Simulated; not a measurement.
Nb4+, configuration [Ar] 3d10 4s1.5 4p6 4d1 5d0.5 (fractional occupations, a model configuration).

Method: scalar-relativistic Kohn-Sham, BP86, spin-polarised, spherical densities, point nucleus; open shells are filled with parallel spins first (spin-orbit coupling, left out, can overturn this in heavy ions); computed with a radial shooting solver on a logarithmic mesh with Libxc functionals.

Energy parts (eV):
part                       energy
total                 -103835.049
kinetic                106917.734
electron-nucleus      -248214.132
Hartree                 40668.886
exchange-correlation    -3207.536

Orbitals (lengths in bohr, moments of r in powers of bohr):
orbital  occ.  eigenvalue (eV)      <r>   <1/r>
1s up       1        -18866.72  0.03609   42.40
1s down     1        -18866.62  0.03609   42.40
2s up       1        -2685.550   0.1580   9.527
2s down     1        -2685.313   0.1580   9.527
2p up       3        -2403.735   0.1377   9.273
2p down     3        -2403.537   0.1377   9.273
3s up       1        -492.4638   0.4430   3.254
3s down     1        -492.2476   0.4429   3.254
3p up       3        -400.3633   0.4455   3.093
3p down     3        -400.1287   0.4454   3.093
3d up       5        -249.8939   0.4324   2.858
3d down     5        -249.5972   0.4321   2.859
4s up       1        -109.1732    1.127   1.206
4s down   0.5        -107.6445    1.126   1.208
4p up       3         -84.1812    1.235   1.084
4p down     3         -82.6214    1.235   1.085
4d up       1         -47.9433    1.552  0.8417
4d down     0         -46.4390    1.559  0.8386
5d up     0.5         -21.3821    3.736  0.3536

The highest occupied level is 5d up at -21.382 eV. The configuration is held as typed, so some empty levels lie below it. Spin moment in Bohr magnetons: 2. Summed over all electrons, <r^2> = 27.44 bohr^2, which gives a Langevin (diamagnetic) susceptibility term of -21.7 x 10^-6 cm^3/mol. The density falls to 0.001 e/bohr^3 at r = 3.88 bohr.

Run on one thread of a shared host, so times are rough (Intel(R) Xeon(R) Platinum 8488C): 0.21 s of CPU time, 0.24 s wall, 14 iterations on 2476 mesh points.
